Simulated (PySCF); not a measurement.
PySCF input for Al(H)(NHMe)2 (C₂H₉AlN₂), SMILES C[NH][AlH][NH]C, B3LYP/def2-TZVP. Geometry: TPSSh-D3(BJ)/def2-SVP. The structure was generated by enumeration; whether it is a known compound was not checked. The values are those of a single conformer.

```python
import numpy as np
from pyscf import gto, scf, dft, lo
from pyscf.data import radii
from pyscf.prop.polarizability import rks as pol

mol = gto.M(
    atom='''
    Al    0.80736098    0.03991551    0.00000000
    H     2.31883599    0.50231456   -0.00000000
    N    -0.50086186    1.25618669   -0.00000000
    C    -0.36539866    2.70330430    0.00000000
    H    -1.47884089    0.97095250    0.00000000
    H    -0.82134659    3.17516618    0.89176576
    H    -0.82134659    3.17516618   -0.89176576
    H     0.70149749    2.97913254    0.00000000
    N     0.42133432   -1.70463487   -0.00000000
    C    -0.85965005   -2.38801611   -0.00000000
    H     1.19896579   -2.36356068    0.00000000
    H    -1.00271887   -3.02853430    0.89165081
    H    -1.00271887   -3.02853431   -0.89165081
    H    -1.68103513   -1.65359624    0.00000001
    ''',
    basis='def2-TZVP',
    charge=0,
    spin=0,
    symmetry=True,
    max_memory=1600,
    verbose=4,
)
mf = dft.RKS(mol, xc='b3lyp').density_fit(auxbasis='def2-universal-jkfit')
mf.grids.level = 3
mf.conv_tol = 1e-10
mf.max_cycle = 100
mf.kernel()
mf.analyze()

# [left out here: the lines that compute and print the populations, bond orders and multipoles]
```

Log of the run:

```
[...]
MO #176 (A' #120), energy= 3.80157417993441 occ= 0
MO #177 (A' #121), energy= 3.84547698056603 occ= 0
MO #178 (A" #57), energy= 4.05841221641683 occ= 0
MO #179 (A" #58), energy= 4.06469118465234 occ= 0
MO #180 (A' #122), energy= 4.08731302650272 occ= 0
MO #181 (A' #123), energy= 4.11838849564979 occ= 0
MO #182 (A" #59), energy= 4.19658036995577 occ= 0
MO #183 (A" #60), energy= 4.21072009305771 occ= 0
MO #184 (A' #124), energy= 4.27686055693191 occ= 0
MO #185 (A' #125), energy= 4.28693084589478 occ= 0
MO #186 (A" #61), energy= 4.38373093273204 occ= 0
MO #187 (A' #126), energy= 4.39037771996735 occ= 0
MO #188 (A" #62), energy= 4.3981854681396 occ= 0
MO #189 (A' #127), energy= 4.4124984149956 occ= 0
MO #190 (A" #63), energy= 4.64977455321083 occ= 0
MO #191 (A" #64), energy= 4.72721285097339 occ= 0
MO #192 (A' #128), energy= 4.87505809076766 occ= 0
MO #193 (A" #65), energy= 4.89012303871556 occ= 0
MO #194 (A" #66), energy= 4.89715670332698 occ= 0
MO #195 (A' #129), energy= 4.90180577032644 occ= 0
MO #196 (A' #130), energy= 4.9410706344438 occ= 0
MO #197 (A' #131), energy= 4.9614707248512 occ= 0
MO #198 (A" #67), energy= 5.0785059956876 occ= 0
MO #199 (A" #68), energy= 5.08681732061019 occ= 0
MO #200 (A' #132), energy= 5.18028833696593 occ= 0
MO #201 (A' #133), energy= 5.21521604664468 occ= 0
MO #202 (A' #134), energy= 5.25355825250642 occ= 0
MO #203 (A' #135), energy= 5.26474552722699 occ= 0
MO #204 (A' #136), energy= 5.39216144636868 occ= 0
MO #205 (A' #137), energy= 5.44040235960793 occ= 0
MO #206 (A' #138), energy= 5.65012477769184 occ= 0
MO #207 (A' #139), energy= 5.67760652713768 occ= 0
MO #208 (A' #140), energy= 8.03125580073425 occ= 0
MO #209 (A" #69), energy= 9.20219100778769 occ= 0
MO #210 (A' #141), energy= 9.4981816695918 occ= 0
MO #211 (A' #142), energy= 9.78647011562019 occ= 0
MO #212 (A' #143), energy= 22.2933565800955 occ= 0
MO #213 (A' #144), energy= 22.3039594211758 occ= 0
MO #214 (A' #145), energy= 32.0377190233997 occ= 0
MO #215 (A' #146), energy= 32.0672526106331 occ= 0
 ** Mulliken pop on meta-lowdin orthogonal AOs  **
 ** Mulliken pop  **
pop of  0 Al 1s           1.99997
pop of  0 Al 2s           1.99944
pop of  0 Al 3s           0.79718
pop of  0 Al 4s           0.00323
pop of  0 Al 5s           0.00019
pop of  0 Al 2px          1.99981
pop of  0 Al 2py          1.99982
pop of  0 Al 2pz          1.99975
pop of  0 Al 3px          0.58967
pop of  0 Al 3py          0.41701
pop of  0 Al 3pz          0.39986
pop of  0 Al 4px          0.00672
pop of  0 Al 4py          0.00628
pop of  0 Al 4pz          0.00054
pop of  0 Al 5px          0.00032
pop of  0 Al 5py          0.00017
pop of  0 Al 5pz          0.00007
pop of  0 Al 6px          0.00037
pop of  0 Al 6py          0.00059
pop of  0 Al 6pz          0.00008
pop of  0 Al 3dxy         0.00634
pop of  0 Al 3dyz         0.02472
pop of  0 Al 3dz^2        0.00278
pop of  0 Al 3dxz         0.00991
pop of  0 Al 3dx2-y2      0.00559
pop of  0 Al 4dxy         0.00151
pop of  0 Al 4dyz         0.00035
pop of  0 Al 4dz^2        0.00018
pop of  0 Al 4dxz         0.00030
pop of  0 Al 4dx2-y2      0.00222
pop of  0 Al 4f-3         0.00026
pop of  0 Al 4f-2         0.00024
pop of  0 Al 4f-1         0.00004
pop of  0 Al 4f+0         0.00101
pop of  0 Al 4f+1         0.00005
pop of  0 Al 4f+2         0.00035
pop of  0 Al 4f+3         0.00024
pop of  1 H 1s            1.15558
pop of  1 H 2s            0.00064
pop of  1 H 3s            0.00050
pop of  1 H 2px           0.00260
pop of  1 H 2py           0.00032
pop of  1 H 2pz           0.00005
pop of  2 N 1s            1.99992
pop of  2 N 2s            1.31573
pop of  2 N 3s            0.00148
pop of  2 N 4s            0.00141
pop of  2 N 5s            0.00013
pop of  2 N 2px           1.31232
pop of  2 N 2py           1.21107
pop of  2 N 2pz           1.71718
pop of  2 N 3px           0.00139
pop of  2 N 3py           0.00125
pop of  2 N 3pz           0.02270
pop of  2 N 4px           0.00047
pop of  2 N 4py           0.00036
pop of  2 N 4pz           0.00045
pop of  2 N 3dxy          0.00071
pop of  2 N 3dyz          0.00033
pop of  2 N 3dz^2         0.00217
pop of  2 N 3dxz          0.00009
pop of  2 N 3dx2-y2       0.00082
pop of  2 N 4dxy          0.00021
pop of  2 N 4dyz          0.00020
pop of  2 N 4dz^2         0.00021
pop of  2 N 4dxz          0.00009
pop of  2 N 4dx2-y2       0.00029
pop of  2 N 4f-3          0.00045
pop of  2 N 4f-2          0.00001
pop of  2 N 4f-1          0.00029
pop of  2 N 4f+0          0.00030
pop of  2 N 4f+1          0.00036
pop of  2 N 4f+2          0.00000
pop of  2 N 4f+3          0.00021
pop of  3 C 1s            1.99989
pop of  3 C 2s            1.01759
pop of  3 C 3s            0.00224
pop of  3 C 4s            0.00067
pop of  3 C 5s            0.00003
pop of  3 C 2px           1.12909
pop of  3 C 2py           0.90784
pop of  3 C 2pz           1.12363
pop of  3 C 3px           0.00211
pop of  3 C 3py           0.00356
pop of  3 C 3pz           0.00300
pop of  3 C 4px           0.00035
pop of  3 C 4py           0.00062
pop of  3 C 4pz           0.00018
pop of  3 C 3dxy          0.00076
pop of  3 C 3dyz          0.00349
pop of  3 C 3dz^2         0.00136
pop of  3 C 3dxz          0.00084
pop of  3 C 3dx2-y2       0.00181
pop of  3 C 4dxy          0.00013
pop of  3 C 4dyz          0.00007
pop of  3 C 4dz^2         0.00010
pop of  3 C 4dxz          0.00020
pop of  3 C 4dx2-y2       0.00016
pop of  3 C 4f-3          0.00041
pop of  3 C 4f-2          0.00006
pop of  3 C 4f-1          0.00062
pop of  3 C 4f+0          0.00001
pop of  3 C 4f+1          0.00075
pop of  3 C 4f+2          0.00001
pop of  3 C 4f+3          0.00027
pop of  4 H 1s            0.77510
pop of  4 H 2s            0.00424
pop of  4 H 3s            0.00357
pop of  4 H 2px           0.00062
pop of  4 H 2py           0.00024
pop of  4 H 2pz           0.00165
pop of  5 H 1s            0.89805
pop of  5 H 2s            0.00366
pop of  5 H 3s            0.00250
pop of  5 H 2px           0.00023
pop of  5 H 2py           0.00022
pop of  5 H 2pz           0.00055
pop of  6 H 1s            0.89805
pop of  6 H 2s            0.00366
pop of  6 H 3s            0.00250
pop of  6 H 2px           0.00023
pop of  6 H 2py           0.00022
pop of  6 H 2pz           0.00055
pop of  7 H 1s            0.88618
pop of  7 H 2s            0.00375
pop of  7 H 3s            0.00236
pop of  7 H 2px           0.00068
pop of  7 H 2py           0.00013
pop of  7 H 2pz           0.00008
pop of  8 N 1s            1.99992
pop of  8 N 2s            1.31622
pop of  8 N 3s            0.00147
pop of  8 N 4s            0.00142
pop of  8 N 5s            0.00013
pop of  8 N 2px           1.15380
pop of  8 N 2py           1.36820
pop of  8 N 2pz           1.71593
pop of  8 N 3px           0.00132
pop of  8 N 3py           0.00129
pop of  8 N 3pz           0.02281
pop of  8 N 4px           0.00022
pop of  8 N 4py           0.00061
pop of  8 N 4pz           0.00043
pop of  8 N 3dxy          0.00093
pop of  8 N 3dyz          0.00015
pop of  8 N 3dz^2         0.00219
pop of  8 N 3dxz          0.00028
pop of  8 N 3dx2-y2       0.00057
pop of  8 N 4dxy          0.00031
pop of  8 N 4dyz          0.00013
pop of  8 N 4dz^2         0.00021
pop of  8 N 4dxz          0.00016
pop of  8 N 4dx2-y2       0.00018
pop of  8 N 4f-3          0.00052
pop of  8 N 4f-2          0.00001
pop of  8 N 4f-1          0.00035
pop of  8 N 4f+0          0.00030
pop of  8 N 4f+1          0.00030
pop of  8 N 4f+2          0.00001
pop of  8 N 4f+3          0.00014
pop of  9 C 1s            1.99989
pop of  9 C 2s            1.01752
pop of  9 C 3s            0.00230
pop of  9 C 4s            0.00072
pop of  9 C 5s            0.00004
pop of  9 C 2px           0.95470
pop of  9 C 2py           1.08099
pop of  9 C 2pz           1.12481
pop of  9 C 3px           0.00357
pop of  9 C 3py           0.00220
pop of  9 C 3pz           0.00259
pop of  9 C 4px           0.00052
pop of  9 C 4py           0.00050
pop of  9 C 4pz           0.00006
pop of  9 C 3dxy          0.00178
pop of  9 C 3dyz          0.00166
pop of  9 C 3dz^2         0.00133
pop of  9 C 3dxz          0.00272
pop of  9 C 3dx2-y2       0.00079
pop of  9 C 4dxy          0.00020
pop of  9 C 4dyz          0.00018
pop of  9 C 4dz^2         0.00011
pop of  9 C 4dxz          0.00011
pop of  9 C 4dx2-y2       0.00009
pop of  9 C 4f-3          0.00054
pop of  9 C 4f-2          0.00003
pop of  9 C 4f-1          0.00130
pop of  9 C 4f+0          0.00001
pop of  9 C 4f+1          0.00008
pop of  9 C 4f+2          0.00004
pop of  9 C 4f+3          0.00016
pop of  10 H 1s           0.76916
pop of  10 H 2s           0.00423
pop of  10 H 3s           0.00354
pop of  10 H 2px          0.00045
pop of  10 H 2py          0.00038
pop of  10 H 2pz          0.00170
pop of  11 H 1s           0.89632
pop of  11 H 2s           0.00372
pop of  11 H 3s           0.00251
pop of  11 H 2px          0.00017
pop of  11 H 2py          0.00028
pop of  11 H 2pz          0.00055
pop of  12 H 1s           0.89632
pop of  12 H 2s           0.00372
pop of  12 H 3s           0.00251
pop of  12 H 2px          0.00017
pop of  12 H 2py          0.00028
pop of  12 H 2pz          0.00055
pop of  13 H 1s           0.89424
pop of  13 H 2s           0.00364
pop of  13 H 3s           0.00227
pop of  13 H 2px          0.00052
pop of  13 H 2py          0.00029
pop of  13 H 2pz          0.00010
 [note: PySCF takes these on meta-Lowdin orbitals]
 ** Mulliken atomic charges  **
charge of    0Al =      0.72283
charge of    1H =     -0.15968
charge of    2N =     -0.59261
charge of    3C =     -0.20187
charge of    4H =      0.21458
charge of    5H =      0.09479
charge of    6H =      0.09479
charge of    7H =      0.10682
charge of    8N =     -0.59051
charge of    9C =     -0.20153
charge of   10H =      0.22055
charge of   11H =      0.09646
charge of   12H =      0.09646
charge of   13H =      0.09894
Dipole moment(X, Y, Z, Debye): -0.95885, -0.50638, -0.00000
Mulliken charges [ 0.445  -0.1249 -0.4412 -0.2324  0.1884  0.1032  0.1032  0.115  -0.436
 -0.2235  0.1963  0.1059  0.1059  0.095 ] spin [0. 0. 0. 0. 0. 0. 0. 0. 0. 0. 0. 0. 0. 0.]
lowdin charges [ 0.082  -0.1141 -0.1239 -0.3517  0.1702  0.102   0.102   0.1176 -0.127
 -0.3505  0.1745  0.1032  0.1032  0.1124] spin [0. 0. 0. 0. 0. 0. 0. 0. 0. 0. 0. 0. 0. 0.]
meta_lowdin charges [ 0.7228 -0.1597 -0.5926 -0.2019  0.2146  0.0948  0.0948  0.1068 -0.5905
 -0.2015  0.2205  0.0965  0.0965  0.0989] spin [0. 0. 0. 0. 0. 0. 0. 0. 0. 0. 0. 0. 0. 0.]
IAO charges [ 0.9288 -0.2186 -0.7095 -0.2704  0.2462  0.1211  0.1211  0.1343 -0.7069
 -0.2704  0.2524  0.123   0.123   0.126 ] spin [0. 0. 0. 0. 0. 0. 0. 0. 0. 0. 0. 0. 0. 0.]
bond order Al1-H2: Mayer 0.959, Wiberg (Lowdin) 0.920
bond order Al1-N3: Mayer 1.161, Wiberg (Lowdin) 1.415
bond order Al1-C4: Mayer 0.028, Wiberg (Lowdin) 0.210
bond order N3-C4: Mayer 0.970, Wiberg (Lowdin) 1.426
bond order Al1-H5: Mayer 0.015, Wiberg (Lowdin) 0.104
bond order N3-H5: Mayer 0.914, Wiberg (Lowdin) 0.887
bond order C4-H6: Mayer 0.968, Wiberg (Lowdin) 0.932
bond order C4-H7: Mayer 0.968, Wiberg (Lowdin) 0.932
bond order C4-H8: Mayer 0.975, Wiberg (Lowdin) 0.913
bond order Al1-N9: Mayer 1.165, Wiberg (Lowdin) 1.424
bond order Al1-C10: Mayer 0.029, Wiberg (Lowdin) 0.199
bond order N9-C10: Mayer 0.965, Wiberg (Lowdin) 1.431
bond order Al1-H11: Mayer 0.013, Wiberg (Lowdin) 0.110
bond order N9-H11: Mayer 0.915, Wiberg (Lowdin) 0.882
bond order C10-H12: Mayer 0.968, Wiberg (Lowdin) 0.932
bond order C10-H13: Mayer 0.968, Wiberg (Lowdin) 0.932
bond order C10-H14: Mayer 0.979, Wiberg (Lowdin) 0.917
dipole / D [-0.9589 -0.5064 -0.    ] traceless quadrupole (Buckingham) / D A [[-1.3314 -2.6461  0.    ]
 [-2.6461  2.9988  0.    ]
 [ 0.      0.     -1.6675]]
ESP charges [ 0.6924 -0.2287 -0.5641 -0.2171  0.3126  0.079   0.079   0.1139 -0.7019
 -0.006   0.3107  0.0468  0.0468  0.0366]
Isotropic polarizability 68.8273101373
Polarizability anisotropy 24.1692307674
```

The run converged.
